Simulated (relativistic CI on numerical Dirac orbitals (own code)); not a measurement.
# Pa⁸⁵⁺: computed level list

Computed by Dirac-Coulomb-Breit CI, separate exchange-only KLI orbitals for each configuration, model QED, unscaled Slater integrals (own radial code, finite nucleus).

Configuration list (outside the closed core 1s2): 2s2.2p2, 2s.2p3, 2p4, 2s2.2p.3s, 2p3.3s, 2s2.2p.3p, 2p3.3p, 2s2.2p.3d, 2p3.3d, 2s.2p2.3s, 2s.2p2.3p, 2s.2p2.3d, 2s2.2p.4s, 2s2.2p.4p, 2s2.2p.4d, 2s2.2p.4f, 2s2.3s2, 2s2.3s.3p, 2s2.3s.3d, 2s2.2p.5s, 2s2.3p2, 2s2.2p.5p, 2s2.2p.5d, 2s.2p2.4s, 2s2.2p.5f, 2s2.2p.5g, 2s2.3p.3d, 2s.2p2.4p, 2s.2p2.4d, 2s.2p.3s2, 2s2.3d2, 2s.2p2.4f, 2s.2p.3s.3p, 2s.2p.3s.3d, 2s.2p.3p2, 2s.2p.3p.3d. Levels of other configurations are missing.

The lowest level is 2s2.2p2 3P_0, with 67 % of that term; Hund's rules for 2s2.2p2 give 3P with J = 0, in agreement.

| No. | Configuration | Term | J | E (10³ cm⁻¹) | % | Landé g | Lifetime (s) | jj configuration (%) |
| --- | --- | --- | --- | --- | --- | --- | --- | --- |
| 1 | 2s2.2p2 | 3P | 0 | 0 | 67 |  |  | 2p1/2^2 (100) |
| 2 | 2s2.2p2 | 3P | 1 | 30502 | 100 | 1.451 | 3.22e-12 | 2p1/2 2p3/2 (100) |
| 3 | 2s2.2p2 | 1D | 2 | 30638 | 66 | 1.107 | 2.40e-10 | 2p1/2 2p3/2 (100) |
| 4 | 2s.2p3 | 3P° | 2 | 34019 | 49 | 1.452 | 1.66e-11 | 2s 2p3/2 (100) |
| 5 | 2s.2p3 | 1P° | 1 | 34976 | 32 | 1.106 | 9.27e-15 | 2s 2p3/2 (100) |
| 6 | 2s2.2p2 | 3P | 2 | 61526 | 66 | 1.274 | 9.04e-13 | 2p3/2^2 (99) |
| 7 | 2s2.2p2 | 1S | 0 | 62222 | 67 |  | 8.53e-13 | 2p3/2^2 (99) |
| 8 | 2s.2p3 | 5S° | 2 | 64252 | 51 | 1.528 | 3.78e-14 | 2s 2p1/2 2p3/2^2 (100) |
| 9 | 2s.2p3 | 3D° | 3 | 64628 | 100 | 1.269 | 4.00e-14 | 2s 2p1/2 2p3/2^2 (100) |
| 10 | 2s.2p3 | 3P° | 0 | 65406 | 100 |  | 1.20e-14 | 2s 2p1/2 2p3/2^2 (100) |
| 11 | 2s.2p3 | 3S° | 1 | 65647 | 54 | 1.287 | 6.07e-15 | 2s 2p1/2 2p3/2^2 (100) |
| 12 | 2s.2p3 | 1D° | 2 | 65690 | 74 | 1.022 | 6.17e-15 | 2s 2p1/2 2p3/2^2 (100) |
| 13 | 2s.2p3 | 3P° | 1 | 65743 | 65 | 1.255 | 1.13e-14 | 2s 2p1/2 2p3/2^2 (100) |
| 14 | 2p4 | 3P | 2 | 69407 | 67 | 1.281 | 6.34e-15 | 2p3/2^2 (99) |
| 15 | 2p4 | 1S | 0 | 70122 | 65 |  | 5.96e-15 | 2p3/2^2 (99) |
| 16 | 2s.2p3 | 3P° | 2 | 95933 | 51 | 1.425 | 1.24e-14 | 2s 2p3/2^3 (100) |
| 17 | 2s.2p3 | 1P° | 1 | 96882 | 35 | 1.127 | 5.10e-15 | 2s 2p3/2^3 (100) |
| 18 | 2p4 | 3P | 1 | 100159 | 100 | 1.451 | 4.09e-15 | 2p1/2 2p3/2^3 (100) |
| 19 | 2p4 | 1D | 2 | 100297 | 67 | 1.101 | 4.16e-15 | 2p1/2 2p3/2^3 (100) |
| 20 | 2p4 | 3P | 0 | 131553 | 66 |  | 3.07e-15 | 2p3/2^4 (100) |
| 21 | 2s2.2p.3s | 3P° | 0 | 138973 | 100 |  | 1.42e-15 | 2p1/2 3s (100) |
| 22 | 2s2.2p.3s | 3P° | 1 | 139003 | 67 | 1.277 | 1.20e-15 | 2p1/2 3s (100) |
| 23 | 2s2.2p.3p | 3D | 1 | 139970 | 74 | 0.609 | 8.68e-14 | 2p1/2 3p1/2 (100) |
| 24 | 2s2.2p.3p | 3P | 0 | 140559 | 67 |  | 4.84e-14 | 2p1/2 3p1/2 (99) |
| 25 | 2s.2p2.3s | 5P | 1 | 142259 | 39 | 1.961 | 1.42e-15 | 2s 2p1/2^2 3s (100) |
| 26 | 2s.2p2.3s | 3P | 0 | 142710 | 67 |  | 1.49e-15 | 2s 2p1/2^2 3s (99) |
| 27 | 2s.2p2.3p | 3P° | 1 | 143360 | 33 | 1.295 | 7.35e-16 | 2s 2p1/2^2 3p1/2 (100) |
| 28 | 2s.2p2.3p | 3P° | 0 | 143380 | 54 |  | 6.73e-14 | 2s 2p1/2^2 3p1/2 (100) |
| 29 | 2s2.2p.3p | 3D | 2 | 149241 | 51 | 1.128 | 4.03e-14 | 2p1/2 3p3/2 (100) |
| 30 | 2s2.2p.3p | 3P | 1 | 149252 | 49 | 1.490 | 5.09e-14 | 2p1/2 3p3/2 (100) |
| 31 | 2s2.2p.3d | 3F° | 2 | 149900 | 75 | 0.727 | 1.59e-15 | 2p1/2 3d3/2 (100) |
| 32 | 2s2.2p.3d | 3D° | 1 | 150133 | 50 | 0.823 | 1.78e-16 | 2p1/2 3d3/2 (100) |
| 33 | 2s2.2p.3d | 3P° | 2 | 152183 | 43 | 1.295 | 3.02e-16 | 2p1/2 3d5/2 (90) |
| 34 | 2s2.2p.3d | 3F° | 3 | 152242 | 45 | 1.079 | 2.76e-16 | 2p1/2 3d5/2 (100) |
| 35 | 2s.2p2.3p | 3P° | 2 | 152582 | 34 | 1.453 | 2.50e-15 | 2s 2p1/2^2 3p3/2 (90) |
| 36 | 2s.2p2.3p | 3D° | 1 | 152618 | 29 | 1.146 | 9.03e-16 | 2s 2p1/2^2 3p3/2 (100) |
| 37 | 2s.2p2.3d | 3D | 1 | 153211 | 49 | 0.479 | 1.68e-15 | 2s 2p1/2^2 3d3/2 (100) |
| 38 | 2s.2p2.3d | 3D | 2 | 153254 | 30 | 1.077 | 1.47e-15 | 2s 2p1/2^2 3d3/2 (100) |
| 39 | 2s.2p2.3d | 3D | 3 | 155464 | 39 | 1.308 | 2.76e-16 | 2s 2p1/2^2 3d5/2 (100) |
| 40 | 2s.2p2.3d | 3D | 2 | 155634 | 26 | 1.041 | 2.76e-16 | 2s 2p1/2^2 3d5/2 (100) |
| 41 | 2s2.2p.3s | 3P° | 2 | 170151 | 99 | 1.450 | 1.90e-15 | 2p3/2 3s (99) |
| 42 | 2s2.2p.3s | 1P° | 1 | 170252 | 66 | 1.103 | 9.96e-16 | 2p3/2 3s (99) |
| 43 | 2s2.2p.3p | 3P | 1 | 171379 | 49 | 1.434 | 4.11e-14 | 2p3/2 3p1/2 (98) |
| 44 | 2s2.2p.3p | 3D | 2 | 171384 | 48 | 1.121 | 4.54e-14 | 2p3/2 3p1/2 (98) |
| 45 | 2s.2p2.3s | 5P | 2 | 172502 | 83 | 1.697 | 2.28e-15 | 2s 2p1/2 2p3/2 3s (99) |
| 46 | 2s.2p2.3s | 3P | 1 | 172822 | 63 | 1.517 | 1.07e-15 | 2s 2p1/2 2p3/2 3s (99) |
| 47 | 2s.2p2.3s | 3D | 3 | 172841 | 65 | 1.389 | 2.01e-15 | 2s 2p1/2 2p3/2 3s (100) |
| 48 | 2s.2p2.3s | 3P | 2 | 173146 | 37 | 1.177 | 1.10e-15 | 2s 2p1/2 2p3/2 3s (100) |
| 49 | 2s.2p2.3p | 5P° | 1 | 173556 | 39 | 1.830 | 2.00e-15 | 2s 2p1/2 2p3/2 3p1/2 (100) |
| 50 | 2s.2p2.3p | 5D° | 2 | 173648 | 45 | 1.297 | 1.10e-15 | 2s 2p1/2 2p3/2 3p1/2 (100) |
| 51 | 2s.2p2.3s | 3D | 1 | 173775 | 49 | 0.794 | 9.50e-16 | 2s 2p1/2 2p3/2 3s (100) |
| 52 | 2s.2p2.3s | 3P | 0 | 173779 | 100 |  | 9.27e-16 | 2s 2p1/2 2p3/2 3s (100) |
| 53 | 2s.2p2.3s | 3P | 1 | 173878 | 75 | 1.510 | 2.03e-15 | 2s 2p1/2 2p3/2 3s (100) |
| 54 | 2s.2p2.3s | 1D | 2 | 173888 | 40 | 1.174 | 1.78e-15 | 2s 2p1/2 2p3/2 3s (100) |
| 55 | 2s.2p2.3p | 3D° | 3 | 173899 | 32 | 1.168 | 7.68e-16 | 2s 2p1/2 2p3/2 3p1/2 (100) |
| 56 | 2s.2p2.3p | 3P° | 2 | 174411 | 44 | 1.420 | 1.07e-15 | 2s 2p1/2 2p3/2 3p1/2 (100) |
| 57 | 2s.2p2.3p | 3P° | 0 | 174738 | 50 |  | 7.09e-16 | 2s 2p1/2 2p3/2 3p1/2 (100) |
| 58 | 2s.2p2.3p | 3D° | 1 | 174739 | 58 | 0.877 | 7.73e-16 | 2s 2p1/2 2p3/2 3p1/2 (100) |
| 59 | 2s.2p2.3p | 3F° | 2 | 174752 | 44 | 0.893 | 1.19e-15 | 2s 2p1/2 2p3/2 3p1/2 (100) |
| 60 | 2s.2p2.3p | 1P° | 1 | 175351 | 29 | 1.112 | 1.01e-15 | 2s 2p1/2 2p3/2 3p1/2 (99) |
| 61 | 2p3.3s | 3P° | 2 | 177212 | 49 | 1.455 | 2.31e-15 | 2p3/2 3s (99) |
| 62 | 2p3.3s | 1P° | 1 | 177318 | 32 | 1.111 | 1.11e-15 | 2p3/2 3s (98) |
| 63 | 2p3.3p | 3P | 1 | 178197 | 32 | 1.442 | 4.63e-16 | 2p3/2 3p1/2 (99) |
| 64 | 2p3.3p | 3D | 2 | 178197 | 25 | 1.123 | 4.65e-16 | 2p3/2 3p1/2 (99) |
| 65 | 2s2.2p.3p | 3D | 3 | 180259 | 99 | 1.293 | 2.89e-14 | 2p3/2 3p3/2 (99) |
| 66 | 2s2.2p.3p | 1P | 1 | 180269 | 54 | 1.299 | 2.74e-14 | 2p3/2 3p3/2 (99) |
| 67 | 2s2.2p.3p | 3P | 2 | 180597 | 65 | 1.290 | 2.76e-14 | 2p3/2 3p3/2 (99) |
| 68 | 2s2.2p.3p | 1S | 0 | 180897 | 66 |  | 2.24e-14 | 2p3/2 3p3/2 (99) |
| 69 | 2s2.2p.3d | 3D° | 2 | 181185 | 51 | 1.016 | 2.39e-16 | 2p3/2 3d3/2 (99) |
| 70 | 2s2.2p.3d | 3F° | 3 | 181262 | 53 | 1.036 | 2.59e-16 | 2p3/2 3d3/2 (99) |

Energies count from the lowest computed level; ° marks odd parity; lifetimes are radiative, by E1, M1, E2, M2 decay to levels of this space only. Filled j subshells are mostly left out of the jj labels.

The mean weight of the leading LS term, summed over parents, in these 70 levels is 57 %, and that of the leading jj configuration (from the same eigenvectors) 99 %, so jj coupling describes them better and the LS labels are nominal.

At this charge energies of transitions that change n are usually good to better than 1 %, and those within a shell (Δn = 0) to a few per cent.

LS names give the leading component of a level, which can be under half, so a name can repeat, a term be missing and a line seem to break the LS rules.

Cost: the calculation behind this took 5.8 s of wall time on one thread (processor not recorded).
